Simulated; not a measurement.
Ideal-gas functions of `[NH2][Al]1[NH][SiH2]1` at 800 K and 1 bar, from a frequency run at PBE0-D4/def2-TZVP.

Molar mass 88.12 g/mol, point group Cs (symmetry number 1), electronic degeneracy 1, moments of inertia 30.533, 207.209, 232.026 u Å². Harmonic wavenumbers (cm⁻¹, unscaled): 150, 160, 278, 341, 414, 418, 557, 592, 645, 658, 744, 832, 926, 954, 1015, 1560, 2166, 2168, 3607, 3611, 3703.

Use S(trans) = R[1.5 ln M + 2.5 ln T − 1.1517]; rotational temperatures θ = 24.2544 K / I; S(rot) = R[ln(√π/σ · √(T³/θAθBθC)) + 1.5]; for each mode x = 1.438777 ν̃/T, S = R[x/(eˣ − 1) − ln(1 − e⁻ˣ)] and H = RT x/(eˣ − 1); 1 cm⁻¹ = 0.0119627 kJ/mol; R = 8.31446 J/(mol·K).

Task: By hand: the entropy, in J/(mol·K).

Result: Translation 185.2. Rotation: θ = 0.7944, 0.1171, 0.1045 K, giving 119.9. Vibration, mode by mode: 19.23, 18.70, 14.16, 12.51, 10.96, 10.88, 8.64, 8.18, 7.53, 7.38, 6.49, 5.70, 4.97, 4.78, 4.38, 2.02, 0.84, 0.84, 0.09, 0.09, 0.08, in all 148.5. Electronic 0.0. Sum 453.6 J/(mol·K).

Task: By hand: H − E and G − E in kJ/mol, counted from the electronic energy.

Result: Zero-point energy ½ × 25499 × 0.0119627 = 152.5; thermal vibration 60.9; translation, rotation and pV give 4 RT = 26.6. H − E = 240.0 kJ/mol, and G − E = 240.0 − 800 × 453.6/1000 = -122.9 kJ/mol.

Vibration gives 33 % of the entropy. The sum counts one conformer and one mirror image; others add a mixing term.

Wall times of runs on this molecule (9 atoms): PBE0-D4/def2-TZVP relaxation, 25 s; PBE0-D4/def2-TZVP vibrational analysis, 2.2 min. They ran on 2 threads of Arm Neoverse V1. The hosts were shared, and the program was a development build.
